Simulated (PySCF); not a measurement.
**Identify the compound**

Molecular formula: C7H13FO. Simulated spectra:

¹H NMR (400 MHz, computed): δ 2.35 (m, 2H), 1.55 (t, 2H), 0.91 (s, 9H).

¹³C{¹H} NMR (computed): δ 163.4 (C), 38.5 (CH2), 33.4 (C), 30.1 (CH3), 28.6 (CH2).

- geometry from PBE0-D3(BJ)/def2-SVP
- GIAO KT2/pcSseg-1 shieldings
- run in PySCF 2.14
- equivalent nuclei averaged, one computed conformer, non-relativistic, no solvent

Scale: ¹H, ¹³C against TMS (reference shieldings calculated alike).

Propose a structure and justify it.

Results:


The formula gives 1 degree of unsaturation (no ring in the answer). 5 carbon signals for 7 carbons: some carbons are equivalent by symmetry or fast rotation. Carbon types of the structure: 2 × C, 2 × CH2, 3 × CH3, which accounts for all hydrogens. δC 163.4: carbonyl carbon. δC 38.5: sp3 CH2; aliphatic region, no heteroatom directly attached. δC 33.4: quaternary sp3 carbon; a saturated carbon with 4 carbon neighbours and no heteroatom attached. δC 30.1: methyl carbon; aliphatic region, no heteroatom directly attached. δC 28.6: sp3 CH2 α to a carbonyl; the adjacent C=O deshields it moderately. δH 2.35: hydrogen on an sp3 CH2 α to a carbonyl; α to C=O. δH 0.91: hydrogen on a methyl carbon; far from electronegative atoms and π systems.

These data were computed for `CC(C)(C)CCC(=O)F`.

This is the structure that produced the data.

Splittings by ¹⁹F in the carbon and heteronuclear signals aren't shown, as no couplings were computed. Shifts are as computed. Against solution values, carbons near 30 ppm lie about +2 ppm off and those near 130 ppm about -5 ppm. Of 1309 compounds with measured shifts, 239 miss one by over three times the rms of a fit or turn the order of signals round; such compounds aren't used in these exercises. Multiplicities follow the n + 1 count of equivalent neighbours, as no J values were calculated; m marks all less simple cases, F and P coupling included.

The KT2/pcSseg-1 NMR shielding run behind this (22 atoms in its input) needed 49 s of wall time on one thread of Arm Neoverse V2, with a peak memory of 0.77 GiB. The host was shared with other jobs.
